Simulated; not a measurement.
Q: Charge is removed step by step from the 5d down level of neutral astatine, starting from [Xe] 4f14 5d(up 5, down 5) 6s2 6p5. Method: scalar-relativistic Kohn-Sham, SCAN, spin-polarised, spherical densities, finite nucleus; open shells are filled with parallel spins first (spin-orbit coupling, left out, can overturn this in heavy ions); meta-GGA in the generalised Kohn-Sham scheme; Fermi nuclear charge, rms radius 5.5391 fm; computed with a radial shooting solver on a logarithmic mesh with Libxc functionals. At the starting occupation the eigenvalue is -40.353 eV. Estimate the energy to remove one whole electron from this level, the eigenvalue at the end, and how far E(n) bends from a straight line.

A: Delta-SCF 46.807 eV; final eigenvalue -53.587 eV; the deviation from the straight line is -1.656 eV at 0.5 electron removed, the largest on the grid computed. Slater's transition state (half an electron removed) gives 46.768 eV. Integrating minus the eigenvalue over the occupation (Janak's theorem) gives 46.835 eV. In this scalar-relativistic scheme the density is built from large components alone, so the theorem holds only approximately. The mean slope of the eigenvalue, de/dn, is 13.2 eV per electron.

Cost: 5 timed runs behind this took 0.45 to 0.51 s of wall time each (median 0.47 s), on one thread (processor not recorded).
